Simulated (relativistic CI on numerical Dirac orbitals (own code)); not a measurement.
Slater and spin-orbit integrals, At8+

Method of calculation: Dirac-Coulomb-Breit CI, KLI orbitals optimised for each configuration, model QED, unscaled Slater integrals (own radial code, finite nucleus).

Slater integrals F^k, G^k are unscaled and averaged over j, outside the closed core [Kr] 4d10 4f14; ζ comes from projecting the Hamiltonian with its Breit term on Σ l·s of the shell.

- 5s²5p⁶5d⁹: ζ(5d) = 13198 cm⁻¹; <r>(5d) = 1.063, <r^2>(5d) = 1.279 (bohr units).
- 5s²5p⁶5d⁸6s: F^2(5d,5d) = 99857, F^4(5d,5d) = 67877, ζ(5d) = 13560, G^2(5d,6s) = 27145 cm⁻¹; <r>(5d) = 1.055, <r^2>(5d) = 1.26, <r>(6s) = 1.635, <r^2>(6s) = 2.965 (bohr units).
- 5s²5p⁶5d⁸5f: F^2(5d,5d) = 99807, F^4(5d,5d) = 67842, ζ(5d) = 13535, F^2(5d,5f) = 69758, F^4(5d,5f) = 44378, G^1(5d,5f) = 79949, G^3(5d,5f) = 49480, G^5(5d,5f) = 35290, ζ(5f) = 514.22 cm⁻¹; <r>(5d) = 1.056, <r^2>(5d) = 1.262, <r>(5f) = 1.553, <r^2>(5f) = 2.768 (bohr units).

Q: Give the Racah parameters of the d shell in 5s²5p⁶5d⁸6s.

A: B = F²/49 − 5F⁴/441 = 1268 cm⁻¹ and C = 35F⁴/441 = 5387 cm⁻¹.

In this model ζ of a weakly bound d, f or g electron outside closed shells comes out too small, for d by up to a factor of two or three and at times with the wrong sign; that of an outer p electron is too small as well.

Averages of the first 10 configurations, taken without configuration mixing, which lowers the lowest level and can move excited configurations by several eV; other configurations of the list can lie among them:

| Configuration | Parity | States | Average energy above the lowest level (eV) |
| --- | --- | --- | --- |
| 5s²5p⁶5d⁹ | even | 10 | 2.4 |
| 5s²5p⁶5d⁸6s | even | 90 | 38.3 |
| 5s²5p⁶5d⁸5f | odd | 630 | 74.0 |
| 5s²5p⁵5d¹⁰ | odd | 6 | 92.7 |
| 5s²5p⁶5d⁸6p | odd | 270 | 58.1 |
| 5s²5p⁶5d⁸5g | even | 810 | 109.2 |
| 5s²5p⁶5d⁷6s6p | odd | 1440 | 95.9 |
| 5s²5p⁶5d⁷5f6s | odd | 3360 | 112.1 |
| 5s²5p⁶5d⁸6d | even | 450 | 82.2 |
| 5s²5p⁶5d⁸7s | even | 90 | 89.9 |

Cost: the run behind this took 2.8 s (wall time) on one thread of Intel Xeon Platinum 8375C (Ice Lake). The host was shared, so the time is rough.
